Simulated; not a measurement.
Reactions of C2H7BO (`BCOC`).

Gas-phase electronic energies from the program, PBE0-D4/def2-TZVP geometries. CCSD(T)/CBS is the MP2 limit (def2-TZVPP, def2-QZVPP) plus CCSD(T) − MP2 in def2-TZVPP, frozen cores. This one scheme is used for every species. Elements past krypton have def2 core potentials. For Br, Se, Sn outer-core shells are correlated without core-valence functions, which leaves a few kJ/mol of doubt a bond. Scalar relativity is left out up to krypton. One conformer a species, not always the lowest. Close contacts that the SMILES don't draw, and that count in the energies: O···B 1.68 Å in `BCO`.

Q: Order these by ΔE at CCSD(T)/CBS, lowest first. (Best estimate.)
A. `BCOC` + `OC(O)O` → `BOC(O)O` + dimethyl ether
B. `BCOC` + `C[O][SnH2][SeH]` → `C[O][SnH2][Se]C` + `BCO`
C. `BCOC` + `O[SiH](O)Br` → `CO[SiH](O)Br` + `BCO`
D. `BCOC` + CH₃SH → `COCSC` + BH₃
E. `BCOC` + `CBO` → `BCBO` + dimethyl ether

A: A (-137.0 kJ/mol), B (-32.7 kJ/mol), E (-11.9 kJ/mol), C (+14.2 kJ/mol), D (+30.6 kJ/mol).

Largest T1 diagnostic: 0.013, for `BOC(O)O`.

Wall times of runs on species here: PBE0-D4/def2-TZVP vibrational analysis (11 runs), 3.5 s to 7.6 min each. They ran on 2 to 4 threads of various Arm Neoverse and Intel Xeon processors (where recorded). Some shared hosts; development build.
